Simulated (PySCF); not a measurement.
Isomers of C5H5NO, one conformer each; single-point electronic energies without zero-point terms and without any empirical dispersion term.

Computed with PySCF at wB97X-D/pcSseg-2, non-relativistic, each on one gas-phase PBE0-D3(BJ)/def2-TZVP geometry that isn't relaxed in the solvent. The solvent is an IEF-PCM continuum (Bondi radii, 1.10 Å for H, scaled by 1.2). Specific hydrogen bonds and non-electrostatic terms are outside this model.

| isomer | relative energy, gas (kcal/mol) | dipole (D) |
| --- | --- | --- |
| `n1ccccc1O` (2-hydroxypyridine) | 0.0 | 1.34 |
| `c1cnccc1O` (4-hydroxypyridine) | 7.6 | 2.75 |
| `c1ncccc1O` (3-hydroxypyridine) | 10.2 | 1.30 |
| `c1cccc[n+]1[O-]` (pyridine-N-oxide) | 48.6 | 4.30 |

Q: How do the relative energies look in chloroform (ε = 4.711)?

A: 
| isomer | relative energy, solvent (kcal/mol) | E(solvent) − E(gas) (kcal/mol) | dipole in solvent (D) |
| --- | --- | --- | --- |
| `n1ccccc1O` (2-hydroxypyridine) | 0.0 | -4.0 | 1.73 |
| `c1cnccc1O` (4-hydroxypyridine) | 5.7 | -6.0 | 3.54 |
| `c1ncccc1O` (3-hydroxypyridine) | 8.6 | -5.6 | 1.71 |
| `c1cccc[n+]1[O-]` (pyridine-N-oxide) | 46.1 | -6.5 | 5.66 |

The order is unchanged. Conformers: `[OH:1][c:2]1[cH:3][cH:4][cH:5][cH:6][n:7]1` with H–O1–C2–C3 180°; `[OH:1][c:2]1[cH:3][cH:4][n:5][cH:6][cH:7]1` with H–O1–C2–C3 180°; `[OH:1][c:2]1[cH:3][cH:4][cH:5][n:6][cH:7]1` with H–O1–C2–C3 180°. `c1cccc[n+]1[O-]` (pyridine-N-oxide) gains most from the continuum, and it has the largest gas-phase dipole. The gains span 2.5 kcal/mol, the gas-phase energies 48.6 kcal/mol.

Time and hardware: 8 timed runs behind this (wB97X-D/pcSseg-2 NMR shielding; inputs of 12 atoms) took 55 to 74 s of wall time each (median 58 s), on one thread of Arm Neoverse V1. The hosts were shared with other jobs, which can slow a run.
